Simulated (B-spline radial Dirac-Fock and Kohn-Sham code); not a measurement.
# X-ray form factors of americium in several charge states

The computed values come from a radial finite-basis atomic code: configuration-average Dirac-Fock orbitals.

Configurations: Am²⁸⁺ [Kr] 4d10 4f14 5s2 5p5; Am²⁹⁺ [Kr] 4d10 4f14 5s2 5p4; Am³⁰⁺ [Kr] 4d10 4f14 5s2 5p3; Am³²⁺ [Kr] 4d10 4f14 5s2 5p1. The first column is f₀ of Am²⁸⁺, the others are differences from it.

```csv
s (Å⁻¹),Am²⁸⁺,Δ Am²⁹⁺,Δ Am³⁰⁺,Δ Am³²⁺
0,67.000,-1.000,-2.000,-4.000
0.1,66.456,-0.963,-1.927,-3.857
0.2,64.876,-0.859,-1.721,-3.453
0.3,62.398,-0.704,-1.414,-2.853
0.4,59.231,-0.524,-1.056,-2.147
0.5,55.609,-0.343,-0.696,-1.432
0.7,47.898,-0.059,-0.126,-0.286
0.9,40.644,+0.069,+0.135,+0.258
1.1,34.463,+0.072,+0.146,+0.297
1.4,27.274,0.000,+0.002,+0.013
```
